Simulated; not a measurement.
```yaml
crystal:
  periodic: [true, true, true]
  atoms:
    - {symbol: C, position_ang: [-0.160666, -1.405900, 1.673217]}
    - {symbol: B, position_ang: [0.828384, -0.533941, 0.777436]}
    - {symbol: N, position_ang: [0.623633, -0.758755, -0.798455]}
    - {symbol: B, position_ang: [0.276281, 0.803374, -0.921013]}
    - {symbol: C, position_ang: [-1.187792, 1.082046, -1.486507]}
    - {symbol: N, position_ang: [0.393650, 1.007045, 0.666636]}
    - {symbol: H, position_ang: [-1.213364, -1.298007, 1.377992]}
    - {symbol: H, position_ang: [0.079950, -2.472500, 1.615526]}
    - {symbol: H, position_ang: [-0.094997, -1.128735, 2.730443]}
    - {symbol: H, position_ang: [2.004312, -0.611351, 1.055318]}
    - {symbol: H, position_ang: [-0.139729, -1.379206, -1.038836]}
    - {symbol: H, position_ang: [1.446655, -1.057620, -1.301309]}
    - {symbol: H, position_ang: [1.180531, 1.384082, -1.478800]}
    - {symbol: H, position_ang: [-1.271314, 0.800601, -2.541339]}
    - {symbol: H, position_ang: [-1.446254, 2.144329, -1.426377]}
    - {symbol: H, position_ang: [-1.968336, 0.530711, -0.944517]}
    - {symbol: H, position_ang: [1.090919, 1.673690, 0.964880]}
    - {symbol: H, position_ang: [-0.479765, 1.231538, 1.127305]}
basis:
  gaussian: {orbitals: def2-mTZVPP}
hamiltonian: {xc: {name: PBE0-DH}}
scf: {lower_state_search: light}
```

```sh
$ dft run in.yaml --threads 4 --pin off --events-out ev --progress --plain --max-ram 11315MiB
```

Output, abridged:

```
Error: YAML parse error: error: line 2 column 3: crystal: missing field `lattice` (a structure is typed as `lattice` and `atoms`, a molecule's as `atoms` in Å alone, or read from a run's directory, `checkpoint`)
 --> <input>:2:3
1 | crystal:
2 |   periodic: [true, true, true]
3 |   atoms:
4 |     - {symbol: C, position_ang: [-0.160666, -1.405900, 1.673217]}
```

Problem. What is wrong with this run?

Solution. The molecule is marked periodic without a cell. The program refused the input.
